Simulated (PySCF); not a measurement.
# Polarisability and C₆ of At⁺ (astatine, charge +1)

[Xe] 4f14 5d10 6s2 6p4, high-spin 3P determinant. Computed with PySCF 2.14 in aug-cc-pVQZ-PP with one added diffuse shell each of s, p, d, f, g type with ECP60MDF (8s8p6d4f3g, 117 functions), with a scalar-relativistic core potential. Coupled (time-dependent) response in atomic units; α is the mean over directions.

```tsv
method	mean α (bohr³)	α xx, yy, zz	C₆ (like pair)	S(−4)
TPSSh	24.29	23.26, 26.36, 23.26	242.5	105.1
```

S(−4) is the Cauchy moment in α(ω) = α(0) + S(−4) ω² + …

Spin-orbit coupling is absent.

α(iu) at TPSSh:

```json
{"u (hartree)": "0", "α(iu) (bohr³)": "24.29"}
{"u (hartree)": "0.0500", "α(iu) (bohr³)": "24.03"}
{"u (hartree)": "0.100", "α(iu) (bohr³)": "23.29"}
{"u (hartree)": "0.200", "α(iu) (bohr³)": "20.83"}
{"u (hartree)": "0.300", "α(iu) (bohr³)": "17.87"}
{"u (hartree)": "0.500", "α(iu) (bohr³)": "12.70"}
{"u (hartree)": "0.750", "α(iu) (bohr³)": "8.546"}
{"u (hartree)": "1.00", "α(iu) (bohr³)": "6.136"}
{"u (hartree)": "1.50", "α(iu) (bohr³)": "3.699"}
{"u (hartree)": "2.00", "α(iu) (bohr³)": "2.538"}
{"u (hartree)": "3.00", "α(iu) (bohr³)": "1.448"}
{"u (hartree)": "5.00", "α(iu) (bohr³)": "0.6571"}
```

A single London oscillator, α(iu) = α/(1 + u²/ω²), gives C₆ = (3/4) ω α². Matching the computed C₆ needs ω = 4 × 242.5 / (3 × 24.29²) = 0.548 hartree.

For an ion, C₆ is the dispersion term alone; charge-induced terms of lower order in 1/R come first.

The components differ because the open shell of this determinant is not spherical; for a pure term their mean is the scalar polarisability.

Energies and moments cover only the electrons outside the core potential. Spin-orbit coupling is strong in this species (close to jj coupling), so the high-spin LS determinant is a model state, not a physical level.
